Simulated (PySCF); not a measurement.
Isomers of C4H13NOSi2.

All values: PBE0/pcSseg-1 (PySCF) at GFN2-xTB geometries, gas phase, one conformer each.

Task: Rank by LUMO energy, highest first.
A. `[CH3:1][NH:2][SiH2:3][C:4](=[O:5])[CH2:6][CH2:7][SiH3:8]` with C1–N2–Si3–C4 176°, N2–Si3–C4–O5 -13°, Si3–C4–C6–C7 161°, C4–C6–C7–Si8 41°
B. `[CH2:1]=[C:2]([CH3:3])[Si@@H:4]([OH:5])[SiH2:6][NH:7][CH3:8]` with C1–C2–Si4–O5 -9°, C2–Si4–O5–H 67°, C2–Si4–Si6–N7 -32°, Si4–Si6–N7–C8 177°
C. `[CH3:1][N:2]([CH3:3])[Si@H:4]1[CH2:5][CH2:6][SiH2:7][O:8]1` with C1–N2–Si4–C5 -147°, N2–Si4–C5–C6 95°, Si4–C5–C6–Si7 25°, C5–C6–Si7–O8 -23°, C6–Si7–O8–Si4 10°
D. `[SiH3:1][O:2][SiH2:3][NH:4][CH2:5][CH:6]1[CH2:7][CH2:8]1` with Si1–O2–Si3–N4 157°, O2–Si3–N4–C5 179°, Si3–N4–C5–C6 146°, N4–C5–C6–C7 89°

Result: C (0.67 eV), D (0.37 eV), B (-0.32 eV), A (-1.38 eV).

Task: Rank by HOMO–LUMO gap, highest first.
A. `[CH3:1][NH:2][SiH2:3][C:4](=[O:5])[CH2:6][CH2:7][SiH3:8]` with C1–N2–Si3–C4 176°, N2–Si3–C4–O5 -13°, Si3–C4–C6–C7 161°, C4–C6–C7–Si8 41°
B. `[CH3:1][N:2]([CH:3]=[O:4])[CH2:5][CH:6]([SiH3:7])[SiH3:8]` with C1–N2–C3–O4 176°, C1–N2–C5–C6 -80°, N2–C5–C6–Si7 175°
C. `[CH2:1]=[CH:2][CH2:3][Si@H:4]([NH:5][SiH3:6])[O:7][CH3:8]` with C1–C2–C3–Si4 105°, C2–C3–Si4–N5 -171°, C3–Si4–N5–Si6 -161°, C3–Si4–O7–C8 -179°
D. `[CH3:1][N:2]([CH3:3])[Si@H:4]1[CH2:5][CH2:6][SiH2:7][O:8]1` with C1–N2–Si4–C5 -147°, N2–Si4–C5–C6 95°, Si4–C5–C6–Si7 25°, C5–C6–Si7–O8 -23°, C6–Si7–O8–Si4 10°
E. `[CH3:1][C:2](=[O:3])[NH:4][SiH2:5][CH2:6][CH2:7][SiH3:8]` with C1–C2–N4–Si5 180°, C2–N4–Si5–C6 178°, N4–Si5–C6–C7 -178°, Si5–C6–C7–Si8 -70°
F. `[CH2:1]=[C:2]([CH3:3])[Si@@H:4]([OH:5])[SiH2:6][NH:7][CH3:8]` with C1–C2–Si4–O5 -9°, C2–Si4–O5–H 67°, C2–Si4–Si6–N7 -32°, Si4–Si6–N7–C8 177°

Result: E (8.02 eV), B (7.64 eV), C (7.32 eV), D (7.01 eV), F (6.34 eV), A (5.47 eV).

Task: Rank by HOMO energy, highest first.
A. `[CH3:1][C:2](=[O:3])[NH:4][SiH2:5][CH2:6][CH2:7][SiH3:8]` with C1–C2–N4–Si5 180°, C2–N4–Si5–C6 178°, N4–Si5–C6–C7 -178°, Si5–C6–C7–Si8 -70°
B. `[CH3:1][C:2](=[O:3])[N:4]([CH3:5])[SiH2:6][CH2:7][SiH3:8]` with C1–C2–N4–C5 -1°, C2–N4–Si6–C7 -71°, N4–Si6–C7–Si8 -174°
C. `[CH3:1][N:2]([CH:3]=[O:4])[CH2:5][CH:6]([SiH3:7])[SiH3:8]` with C1–N2–C3–O4 176°, C1–N2–C5–C6 -80°, N2–C5–C6–Si7 175°
D. `[CH2:1]=[C:2]([CH3:3])[Si@@H:4]([OH:5])[SiH2:6][NH:7][CH3:8]` with C1–C2–Si4–O5 -9°, C2–Si4–O5–H 67°, C2–Si4–Si6–N7 -32°, Si4–Si6–N7–C8 177°
E. `[CH3:1][N:2]([CH3:3])[Si@H:4]1[CH2:5][CH2:6][SiH2:7][O:8]1` with C1–N2–Si4–C5 -147°, N2–Si4–C5–C6 95°, Si4–C5–C6–Si7 25°, C5–C6–Si7–O8 -23°, C6–Si7–O8–Si4 10°
F. `[CH2:1]=[CH:2][CH2:3][Si@H:4]([NH:5][SiH3:6])[O:7][CH3:8]` with C1–C2–C3–Si4 105°, C2–C3–Si4–N5 -171°, C3–Si4–N5–Si6 -161°, C3–Si4–O7–C8 -179°

Result: E (-6.35 eV), D (-6.66 eV), F (-6.97 eV), C (-7.24 eV), B (-7.36 eV), A (-7.53 eV).

All values together:

| SMILES | μ (D) | HOMO (eV) | LUMO (eV) | lowest IAO charge (e) | highest IAO charge (e) | lowest Hirshfeld charge (e) | highest Hirshfeld charge (e) |
| --- | --- | --- | --- | --- | --- | --- | --- |
| C=CC[Si@H](N[SiH3])OC | 1.12 | -6.97 | 0.36 | -0.960 (N) | +1.244 (Si) | -0.338 (N) | +0.438 (Si) |
| CN[Si@H]1C[Si@H](OC)C1 | 1.33 | -6.61 | 0.69 | -0.883 (C) | +1.145 (Si) | -0.272 (C) | +0.416 (Si) |
| CC(=O)N(C)[SiH2]C[SiH3] | 3.77 | -7.36 | 0.33 | -0.833 (C) | +0.883 (Si) | -0.260 (O) | +0.354 (Si) |
| C=C(C)[Si@@H](O)[SiH2]NC | 2.50 | -6.66 | -0.32 | -0.782 (O) | +0.865 (Si) | -0.303 (O) | +0.327 (Si) |
| [SiH3]O[SiH2]NCC1CC1 | 0.76 | -6.67 | 0.37 | -0.890 (O) | +1.142 (Si) | -0.302 (O) | +0.425 (Si) |
| CN(C)[Si@H]1CC[SiH2]O1 | 1.64 | -6.35 | 0.67 | -0.890 (O) | +1.213 (Si) | -0.310 (O) | +0.433 (Si) |
| CN(C=O)CC([SiH3])[SiH3] | 4.09 | -7.24 | 0.40 | -0.646 (C) | +0.593 (Si) | -0.272 (O) | +0.311 (Si) |
| C=CC[Si@@H](O)N(C)[SiH3] | 1.22 | -6.62 | 0.30 | -0.790 (O) | +1.230 (Si) | -0.300 (O) | +0.440 (Si) |
| N[SiH2]CC(=O)CC[SiH3] | 3.33 | -7.14 | -0.43 | -0.843 (N) | +0.921 (Si) | -0.318 (N) | +0.383 (Si) |
| CN[SiH2]C(=O)CC[SiH3] | 3.22 | -6.85 | -1.38 | -0.677 (N) | +0.847 (Si) | -0.244 (N) | +0.357 (Si) |
| CC(=O)N[SiH2]CC[SiH3] | 3.98 | -7.53 | 0.49 | -0.615 (N) | +0.890 (Si) | -0.268 (O) | +0.365 (Si) |

Conformers: `[CH2:1]=[CH:2][CH2:3][Si@H:4]([NH:5][SiH3:6])[O:7][CH3:8]` with C1–C2–C3–Si4 105°, C2–C3–Si4–N5 -171°, C3–Si4–N5–Si6 -161°, C3–Si4–O7–C8 -179°; `[CH3:1][NH:2][Si@H:3]1[CH2:4][Si@H:5]([O:6][CH3:7])[CH2:8]1` with C1–N2–Si3–C4 73°, C4–Si5–O6–C7 -170°; `[CH3:1][C:2](=[O:3])[N:4]([CH3:5])[SiH2:6][CH2:7][SiH3:8]` with C1–C2–N4–C5 -1°, C2–N4–Si6–C7 -71°, N4–Si6–C7–Si8 -174°; `[CH2:1]=[C:2]([CH3:3])[Si@@H:4]([OH:5])[SiH2:6][NH:7][CH3:8]` with C1–C2–Si4–O5 -9°, C2–Si4–O5–H 67°, C2–Si4–Si6–N7 -32°, Si4–Si6–N7–C8 177°; `[SiH3:1][O:2][SiH2:3][NH:4][CH2:5][CH:6]1[CH2:7][CH2:8]1` with Si1–O2–Si3–N4 157°, O2–Si3–N4–C5 179°, Si3–N4–C5–C6 146°, N4–C5–C6–C7 89°; `[CH3:1][N:2]([CH3:3])[Si@H:4]1[CH2:5][CH2:6][SiH2:7][O:8]1` with C1–N2–Si4–C5 -147°, N2–Si4–C5–C6 95°, Si4–C5–C6–Si7 25°, C5–C6–Si7–O8 -23°, C6–Si7–O8–Si4 10°; `[CH3:1][N:2]([CH:3]=[O:4])[CH2:5][CH:6]([SiH3:7])[SiH3:8]` with C1–N2–C3–O4 176°, C1–N2–C5–C6 -80°, N2–C5–C6–Si7 175°; `[CH2:1]=[CH:2][CH2:3][Si@@H:4]([OH:5])[N:6]([CH3:7])[SiH3:8]` with C1–C2–C3–Si4 -106°, C2–C3–Si4–O5 -62°, C3–Si4–O5–H 176°, C3–Si4–N6–C7 -77°; `[NH2:1][SiH2:2][CH2:3][C:4](=[O:5])[CH2:6][CH2:7][SiH3:8]` with H–N1–Si2–C3 47° and -174°, N1–Si2–C3–C4 171°, Si2–C3–C4–O5 84°, C3–C4–C6–C7 166°, C4–C6–C7–Si8 -66°; `[CH3:1][NH:2][SiH2:3][C:4](=[O:5])[CH2:6][CH2:7][SiH3:8]` with C1–N2–Si3–C4 176°, N2–Si3–C4–O5 -13°, Si3–C4–C6–C7 161°, C4–C6–C7–Si8 41°; `[CH3:1][C:2](=[O:3])[NH:4][SiH2:5][CH2:6][CH2:7][SiH3:8]` with C1–C2–N4–Si5 180°, C2–N4–Si5–C6 178°, N4–Si5–C6–C7 -178°, Si5–C6–C7–Si8 -70°.

Timing: 11 timed runs behind this (PBE0/pcSseg-1 NMR shielding; inputs of 21 atoms) took 34 s to 2.7 min of wall time each (median 60 s), on one thread of various AMD EPYC, Arm Neoverse and Intel Xeon processors (where recorded). Some hosts were shared with other jobs.
